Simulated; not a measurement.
All-electron atom: Ra2+ in [Rn].

Calculated with a radial shooting solver on a logarithmic mesh with Libxc functionals: non-relativistic Kohn-Sham, PBE, spin-polarised, spherical densities, point nucleus; relativity is left out, which matters for an element this heavy.

Energy parts (hartree):
total: -23097.6567
kinetic: 23092.7751
electron-nucleus: -54794.8719
Hartree: 9009.4047
exchange-correlation: -404.9647

Orbitals (lengths in bohr, moments of r in powers of bohr; r(max) is where P^2 peaks):
| orbital | occ. | eigenvalue (hartree) | <1/r> | r(max) |
|---|---|---|---|---|
| 1s | 2 | -3365.266 | 87.44 | 0.01141 |
| 2s | 2 | -577.8013 | 20.69 | 0.06183 |
| 2p | 6 | -558.0583 | 20.73 | 0.04788 |
| 3s | 2 | -143.1152 | 8.109 | 0.1676 |
| 3p | 6 | -133.5641 | 8.070 | 0.1572 |
| 3d | 10 | -115.7283 | 8.016 | 0.1228 |
| 4s | 2 | -34.99538 | 3.632 | 0.3681 |
| 4p | 6 | -30.67068 | 3.553 | 0.3653 |
| 4d | 10 | -22.63660 | 3.393 | 0.3539 |
| 4f | 14 | -11.59113 | 3.131 | 0.3044 |
| 5s | 2 | -7.56617 | 1.640 | 0.7725 |
| 5p | 6 | -5.97008 | 1.546 | 0.8013 |
| 5d | 10 | -3.23728 | 1.332 | 0.8781 |
| 6s | 2 | -1.45886 | 0.6848 | 1.706 |
| 6p | 6 | -1.04001 | 0.6011 | 1.891 |
| 6d | 0 | -0.46810 | 0.4174 | 2.539 |
| 5f | 0 | -0.44519 | 0.7538 | 1.238 |
| 7s | 0 | -0.41470 | 0.2932 | 3.983 |

The highest occupied level is 6p at -28.300 eV. For comparison, the ionisation energy in NIST's Atomic Spectra Database is 31 eV (theoretical). In exact Kohn-Sham theory the highest level is minus the ionisation energy, but local and semilocal functionals leave it too shallow, through self-interaction and a potential that decays too fast; potentials with the right tail come closer. Summed over all electrons, <r^2> = 61.49 bohr^2, which gives a Langevin (diamagnetic) susceptibility term of -48.7 x 10^-6 cm^3/mol. The electron density at the nucleus is 4.911e+05 e/bohr^3. Virial ratio -V/T = 2.00021.

Cost: the calculation behind this needed 0.31 s of wall time on one thread (processor not recorded).
